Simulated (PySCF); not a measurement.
F2H5NOSi2, SMILES [SiH2](O[SiH](F)F)N. Heavy atoms are numbered as in [SiH:1]([F:2])([F:3])[O:4][SiH2:5][NH2:6]. Hydrogens are named by the atom that carries them.

The structure is a stationary point at r2SCAN-D4/def2-SVP. The structure was generated by enumeration, and PubChem lists no compound with its InChIKey, so it may never have been made. Other conformers were not sampled.

Calculation: M06-2X/def2-TZVP run with PySCF.

ESP charges are fitted to the potential on shells at 1.4 to 2.0 van der Waals radii. Atomic charges (e), one atom of each kind:

```
atom          IAO  meta-Löwdin  ESP fit  Löwdin
----------  -----  -----------  -------  ------
Si1 (SiH)    1.68         1.53     0.83   -0.04
F2          -0.55        -0.51    -0.28    0.00
O4          -0.92        -0.86    -0.52    0.00
Si5 (SiH2)   1.14         0.99     0.80    0.10
N6 (NH2)    -0.87        -0.75    -1.12   -0.27
H on Si1    -0.17        -0.13    -0.07   -0.04
H on Si5    -0.16        -0.12    -0.10   -0.04
H on N6      0.27         0.24     0.43    0.16
```

**Question.** Give the Mayer and Wiberg (Löwdin basis) orders of the bonds. (Estimate from the structure and the level; the computed values follow.)

**Answer.** 
```csv
bond,Mayer,Wiberg
Si1–F2,1.10,1.71
Si1–F3,1.06,1.68
Si1–O4,1.23,1.66
O4–Si5,0.99,1.45
Si5–N6,1.19,1.59
```
